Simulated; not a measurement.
Lr X, configuration [Rn] 5f8. Calculated with a radial shooting solver on a logarithmic mesh with Libxc functionals: scalar-relativistic Kohn-Sham, OLYP, spin-polarised, spherical densities, point nucleus; open shells are filled with parallel spins first (spin-orbit coupling, left out, can overturn this in heavy ions).

Normalised radial functions P(r) = r R(r), r in bohr:

r	6s down	6p up	6p down
0.001773	0.1470	0.0108	0.0105
0.002346	0.1618	0.0165	0.0161
0.003129	0.1723	0.0254	0.0249
0.004173	0.1739	0.0387	0.0379
0.005566	0.1606	0.0582	0.0570
0.007364	0.1272	0.0846	0.0829
0.009822	0.0662	0.1203	0.1179
0.0131	-0.0226	0.1630	0.1598
0.01733	-0.1256	0.2043	0.2003
0.02312	-0.2198	0.2303	0.2258
0.03083	-0.2522	0.2127	0.2085
0.04113	-0.1680	0.1218	0.1194
0.05441	0.0362	-0.0432	-0.0424
0.07258	0.2772	-0.2352	-0.2306
0.0968	0.3407	-0.3117	-0.3056
0.1281	0.0786	-0.1429	-0.1400
0.1708	-0.3565	0.2247	0.2204
0.2278	-0.4450	0.4337	0.4252
0.3039	0.0841	0.1372	0.1343
0.4021	0.6469	-0.4314	-0.4232
0.5363	0.4253	-0.5872	-0.5751
0.7153	-0.5150	0.0377	0.0367
0.9464	-1.1546	0.8346	0.8193
1.262	-1.0086	1.0843	1.0806
1.684	-0.4688	0.7062	0.7198
2.245	-0.1152	0.2558	0.2673
2.971	-0.0144	0.0504	0.0543
3.963	-0.0006	0.0038	0.0042

6s down: eigenvalue -208.41 eV, 5 radial nodes at r = 0.0123, 0.0522, 0.135, 0.294, 0.617 bohr, <r> = 1.08 bohr, 90 % of the charge inside 1.51 bohr. 6p up: eigenvalue -159.56 eV, 4 radial nodes at r = 0.0510, 0.144, 0.326, 0.706 bohr, <r> = 1.27 bohr, 90 % of the charge inside 1.78 bohr. 6p down: eigenvalue -156.96 eV, 4 radial nodes at r = 0.0510, 0.144, 0.326, 0.706 bohr, <r> = 1.28 bohr, 90 % of the charge inside 1.80 bohr.

The run behind this took 0.37 s of wall time on one thread (processor not recorded).
